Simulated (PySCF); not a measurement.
Isomers of C7H8NP. Level of theory: PySCF 2.14.0, density-fitted response routines, TDDFT CAM-B3LYP/def2-SVPD, vertical, gas phase, core orbitals frozen in the response. Geometries: GFN2-xTB; one conformer of each isolated species. Triplets are in the Tamm–Dancoff approximation. 'Strongest' means the level of largest summed f among the lowest 8 singlets; it needn't be the same kind of state in each.

Question: Rank by computed LUMO energy, lowest first.
A. `C=Cc1ncpcc1C`
B. `C=CPc1cccnc1`
C. `C#CCn1cpc(C)c1`
D. `P(=C\C)/c1cnccc1`

Answer: A (-1.10 eV), D (-0.56 eV), B (0.06 eV), C (0.72 eV).

```json
{"SMILES": "C=Cc1ncpcc1C", "LUMO (eV)": "-1.10", "gap (eV)": "6.65", "T1 (eV)": "2.56", "S1 (eV)": "3.65", "strongest (eV)": "4.24", "S1 mainly": "H-1→L (97%)"}
{"SMILES": "C/C=P/c1cccnc1", "LUMO (eV)": "-0.56", "gap (eV)": "7.90", "T1 (eV)": "2.74", "S1 (eV)": "4.62", "strongest (eV)": "5.31", "S1 mainly": "H-1→L (82%)"}
{"SMILES": "C=CPc1cccnc1", "LUMO (eV)": "0.06", "gap (eV)": "8.15", "T1 (eV)": "4.10", "S1 (eV)": "4.88", "strongest (eV)": "6.19", "S1 mainly": "H→L (36%)"}
{"SMILES": "C#CCn1cpc(C)c1", "LUMO (eV)": "0.72", "gap (eV)": "8.18", "T1 (eV)": "3.49", "S1 (eV)": "5.40", "strongest (eV)": "5.40", "S1 mainly": "H→L (89%)"}
```

H and L stand for HOMO and LUMO.

- `C=Cc1ncpcc1C`: Löwdin shares by element: HOMO carbon 40% or more, phosphorus 22% (atoms not listed hold the other 38%); LUMO carbon 40% or more, phosphorus 25% (atoms not listed hold the other 34%).
- `C/C=P/c1cccnc1`: Löwdin shares by element: HOMO carbon 39% or more, phosphorus 30%, nitrogen 9% (atoms not listed hold the other 22%); LUMO carbon 41% or more, phosphorus 38% (atoms not listed hold the other 21%).
- `C=CPc1cccnc1`: Löwdin shares by element: HOMO phosphorus 42%, carbon 30% or more (atoms not listed hold the other 29%); LUMO carbon 50% or more, nitrogen 19% (atoms not listed hold the other 31%).
- `C#CCn1cpc(C)c1`: Löwdin shares by element: HOMO carbon 38% or more, phosphorus 35%, nitrogen 13%; LUMO carbon 29% or more, phosphorus 28%, nitrogen 12% (atoms not listed hold the other 31%).

Timing: 4 timed runs behind this (TDDFT CAM-B3LYP/def2-SVPD; inputs of 17 atoms) took 48 s to 3.6 min of wall time each, on one thread of various AMD EPYC and Intel Xeon processors (where recorded). Some hosts were shared with other jobs.
